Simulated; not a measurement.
All-electron atom: Lr LXII in [Kr] 4d6. Method: Dirac Kohn-Sham, PBE, spin-unpolarised, spherical densities, finite nucleus; open shells fill j = l - 1/2 first; Fermi nuclear charge, rms radius 5.95 fm (estimated from 0.836 A^(1/3) + 0.57 fm); computed with a radial shooting solver on a logarithmic mesh with Libxc functionals.

Spin-orbit splittings of the eigenvalues, e(l+1/2) - e(l-1/2), with zeta = 2 splitting/(2l+1) and mean radii in bohr:

shell  occ.  splitting (eV)  zeta (eV)  <r> j=l-1/2  <r> j=l+1/2
2p        6            6835       4557      0.03731      0.04914
3p        6            1660       1106       0.1138       0.1340
3d       10           313.6      125.4       0.1147       0.1204
4p        6           549.3      366.2       0.2429       0.2731
4d        6           104.8      41.94       0.2601       0.2680
5p        0           238.3      158.9       0.4265       0.4660

The run behind this took 0.12 s (wall time) on one thread (processor not recorded).
